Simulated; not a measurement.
Reactions of CH₄BClS, SMILES `CSBCl`.

Gas-phase electronic energies from the program, PBE0-D4/def2-TZVP geometries. CCSD(T)/CBS adds triple-zeta CCSD(T) − MP2 to the extrapolated MP2 energy (def2 sets, frozen cores). This one scheme is used for every species. Double bonds are as drawn, so ΔE can hold a change between cis and trans. DFT in def2-TZVPP. Elements past krypton have def2 core potentials. For Br, Ga, Ge, Se, Te outer-core shells are correlated without core-valence functions, which leaves a few kJ/mol of doubt a bond. Scalar relativity is left out up to krypton. One conformer a species, not always the lowest.

```csv
reaction,CCSD(T)/CBS(def2) (kJ/mol)
`CSBCl` + `C[NH][ZnH]` → `C[N](C)[ZnH]` + `SBCl`,23
`CSBCl` + HBr → `ClBBr` + CH₃SH,?
`CSBCl` + `[CH3][GaH][CH3]` → `[CH3][Ga]([CH3])[BH]Cl` + CH₃SH,103
`CSBCl` + H₂ → `BSC` + HCl,60
`CSBCl` + H₂O → `CSBO` + HCl,-28
`CSBCl` + `[SiH3][SeH]` → `[SiH3][Se]BCl` + CH₃SH,14
`CSBCl` + `C/N=[CH]\[GeH3]` → `CS[BH][GeH3]` + `C/N=C/Cl`,?
`CSBCl` + `CNCN` → `NBCl` + `CNCSC`,?
`CSBCl` + `O[SiH3]` → `CSBO[SiH3]` + HCl,-35
`CSBCl` + H₂Te → `CSB[TeH]` + HCl,18
```

**Question.** Fill in the missing values. (An estimate is asked.)

**Answer.** Computed: `CSBCl` + HBr → `ClBBr` + CH₃SH: +9.7 kJ/mol; `CSBCl` + `C/N=[CH]\[GeH3]` → `CS[BH][GeH3]` + `C/N=C/Cl`: +96.3 kJ/mol; `CSBCl` + `CNCN` → `NBCl` + `CNCSC`: -71.2 kJ/mol.

Largest T1 diagnostic: 0.015, for `C[NH][ZnH]`.

Wall-clock times of runs on species here (2 to 14 atoms): PBE0-D4/def2-TZVPP single point (26 runs), 0.05 to 5.5 s each; PBE0-D4/def2-TZVP vibrational analysis (22 runs), 0.15 s to 3.9 min each. They ran on 2 to 4 threads of various AMD EPYC, Arm Neoverse and Intel Xeon processors (where recorded). Some hosts were shared, and the program was a development build.
